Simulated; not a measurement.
Results of a calculation; reference values are marked as such.
Problem. The mean radii <r> (bohr) of the occupied orbitals of an atom or ion are listed with their occupations. Code: a radial shooting solver on a logarithmic mesh with Libxc functionals. Model: scalar-relativistic Kohn-Sham, r2SCAN, spin-polarised, spherical densities, finite nucleus; meta-GGA in the generalised Kohn-Sham scheme; Fermi nuclear charge, rms radius of each element as measured or else 0.836 A^(1/3) + 0.57 fm.

| orbital | occ. | <r> |
|---|---|---|
| 1s up | 1 | 0.01529 |
| 1s down | 1 | 0.01529 |
| 2s up | 1 | 0.06430 |
| 2s down | 1 | 0.06430 |
| 2p up | 3 | 0.05883 |
| 2p down | 3 | 0.05883 |
| 3s up | 1 | 0.1658 |
| 3s down | 1 | 0.1658 |
| 3p up | 3 | 0.1684 |
| 3p down | 3 | 0.1684 |
| 3d up | 5 | 0.1529 |
| 3d down | 5 | 0.1529 |
| 4s up | 1 | 0.3632 |
| 4s down | 1 | 0.3632 |
| 4p up | 3 | 0.3880 |
| 4p down | 3 | 0.3880 |
| 4d up | 5 | 0.4062 |
| 4d down | 5 | 0.4062 |
| 4f up | 7 | 0.4178 |
| 4f down | 7 | 0.4177 |
| 5s up | 1 | 0.7907 |
| 5s down | 1 | 0.7912 |
| 5p up | 3 | 0.8955 |
| 5p down | 3 | 0.8956 |
| 5d up | 5 | 1.117 |
| 5d down | 5 | 1.108 |
| 6s up | 1 | 1.868 |
| 6s down | 1 | 1.832 |
| 6p up | 2 | 2.243 |

Name the element and its charge. Open shells, if any, are filled with parallel spins first.

Solution. Z = 85, astatine, charge +3: At3+ in [Hg] 6p2. The 1s radius gives Z: for a bare nucleus <r> = (2 gamma + 1)/(2Z) with gamma = sqrt(1 - (Z/c)^2), 0.01511 bohr for Z = 85, and screening makes it slightly larger (0.01529 here). The occupations add up to 82, and the charge is Z minus that.

Time and hardware: the run behind this needed 0.35 s of wall time on one thread (processor not recorded).
